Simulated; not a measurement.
Reactions of CH8Si2Te (`[SiH3]C[SiH2][TeH]`).

Computed with an electronic-structure code on PBE0-D4/def2-TZVP structures; ΔE is electronic, products minus reactants. CCSD(T)/CBS adds triple-zeta CCSD(T) − MP2 to the extrapolated MP2 energy (def2 sets, frozen cores). This one scheme is used for every species. Functionals use def2-TZVPP. B3LYP here is the variant with VWN-RPA as its local correlation; programs differ in this. def2 core potentials past Kr. For Se, Te outer-core shells are correlated without core-valence functions, which leaves a few kJ/mol of doubt a bond. Scalar relativity is left out up to krypton. One conformer a species, not always the lowest. Close contacts that the SMILES don't draw, and that count in the energies: Te···Al 2.86 Å in `[CH3][AlH][CH2][TeH]`.

```json
{"reaction": "`[SiH3]C[SiH2][TeH]` + H₂O → `O[SiH2][TeH]` + `C[SiH3]`", "B3LYP-D4 (kJ/mol)": "-87", "CCSD(T)/CBS(def2) (kJ/mol)": "-79"}
{"reaction": "`[SiH3]C[SiH2][TeH]` + H₂ → `[SiH3][TeH]` + `C[SiH3]`", "B3LYP-D4 (kJ/mol)": "-14", "CCSD(T)/CBS(def2) (kJ/mol)": "-9"}
{"reaction": "`[SiH3]C[SiH2][TeH]` + `CO[CH2][AlH][CH3]` → `[CH3][AlH][CH2][TeH]` + `CO[SiH2]C[SiH3]`", "B3LYP-D4 (kJ/mol)": "-119", "CCSD(T)/CBS(def2) (kJ/mol)": "-132"}
{"reaction": "`[SiH3]C[SiH2][TeH]` + H₂Se → `[SeH][SiH2][TeH]` + `C[SiH3]`", "B3LYP-D4 (kJ/mol)": "-56", "CCSD(T)/CBS(def2) (kJ/mol)": "-56"}
{"reaction": "`[SiH3]C[SiH2][TeH]` + `CNCOC` → `CO[SiH2]C[SiH3]` + `CNC[TeH]`", "B3LYP-D4 (kJ/mol)": "-38", "CCSD(T)/CBS(def2) (kJ/mol)": "-40"}
{"reaction": "`[SiH3]C[SiH2][TeH]` + `CC(O)(O)F` → `CC(O)(O)[TeH]` + `F[SiH2]C[SiH3]`", "B3LYP-D4 (kJ/mol)": "-43", "CCSD(T)/CBS(def2) (kJ/mol)": "-44"}
{"reaction": "`[SiH3]C[SiH2][TeH]` + `[AlH3]` → H₂Te + `[AlH2][SiH2]C[SiH3]`", "B3LYP-D4 (kJ/mol)": "53", "CCSD(T)/CBS(def2) (kJ/mol)": "55"}
{"reaction": "`[SiH3]C[SiH2][TeH]` + H₂ → `C[SiH2][TeH]` + SiH₄", "B3LYP-D4 (kJ/mol)": "-21", "CCSD(T)/CBS(def2) (kJ/mol)": "-16"}
{"reaction": "`[SiH3]C[SiH2][TeH]` + HCl → `[SiH3]C[SiH2]Cl` + H₂Te", "B3LYP-D4 (kJ/mol)": "-39", "CCSD(T)/CBS(def2) (kJ/mol)": "-34"}
{"reaction": "`[SiH3]C[SiH2][TeH]` + NH₃ → `N[SiH3]` + `C[SiH2][TeH]`", "B3LYP-D4 (kJ/mol)": "-40", "CCSD(T)/CBS(def2) (kJ/mol)": "-36"}
```

Largest T1 diagnostic: 0.012, for `[AlH2][SiH2]C[SiH3]`.

Wall-clock times of runs on species here (2 to 15 atoms): PBE0-D4/def2-TZVPP single point (25 runs), 0.05 to 8.5 s each on 2 to 4 threads, plus one NVIDIA H100 GPU for one of the runs; B3LYP-D4/def2-TZVPP single point (25 runs), 0.1 to 13 s each on 2 to 4 threads, plus one NVIDIA H100 GPU for one of the runs; PBE0-D4/def2-TZVP vibrational analysis (19 runs), 0.15 s to 3.9 min each on 2 to 4 threads; CCSD(T)/def2-TZVPP single point (25 runs), 0.1 s to 7.2 min each on 2 to 4 threads, plus one NVIDIA H100 GPU for one of the runs. They ran on various AMD EPYC, Arm Neoverse and Intel Xeon processors (where recorded). Some hosts and some GPUs were shared, so the times are rough. The program was a development build.
